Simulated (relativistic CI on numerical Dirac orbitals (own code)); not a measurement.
Method of calculation: Dirac-Coulomb-Breit CI, orbitals from a KLI potential per configuration, model QED (radiative potential, 1s self-energy scaled to tabulated hydrogen-like ionisation energies), unscaled Slater integrals (own radial code, finite nucleus).

The strongest absorption lines from the ground level of an ion, among the configurations computed and to levels below about 472 eV (vacuum wavelength in Å, gf): 26.272 (0.0097), 26.448 (0.0021), 26.531 (0.0011), 27.092 (0.0024), 27.325 (4.3), 27.491 (0.0019), 27.710 (0.045), 27.865 (0.27).

**Question.** Which ion is it?
A. Db⁴⁸⁺
B. Md⁴⁴⁺
C. Nh⁵⁶⁺
D. Db⁴⁶⁺

**Answer.** A. Db⁴⁸⁺ has 57 electrons and the ground level 4s2 4p6 4d10 4f11 4I°_15/2; the strongest line goes to 4s2 4p6 4d9 4f12 4I_15/2. The pattern of lines fixes the number of electrons, and along that sequence the line energies rise steadily with the charge (about as its square where n changes within one kind of shell, about linearly where n is kept but much faster in heavy ions where fine structure, which grows about as Z⁴, sets the gap, and irregularly where shells cross), which fixes Z. Configurations outside the model, such as inner-shell arrays, can give stronger lines. At this charge energies of transitions that change n are usually good to better than 1 %, and those within a shell (Δn = 0) to a few per cent.

LS names give the leading component of a level, which can be under half, so a name can repeat, a term be missing and a line seem to break the LS rules.

Timing: the calculation behind this took 1.9 s of wall time on one thread (processor not recorded).
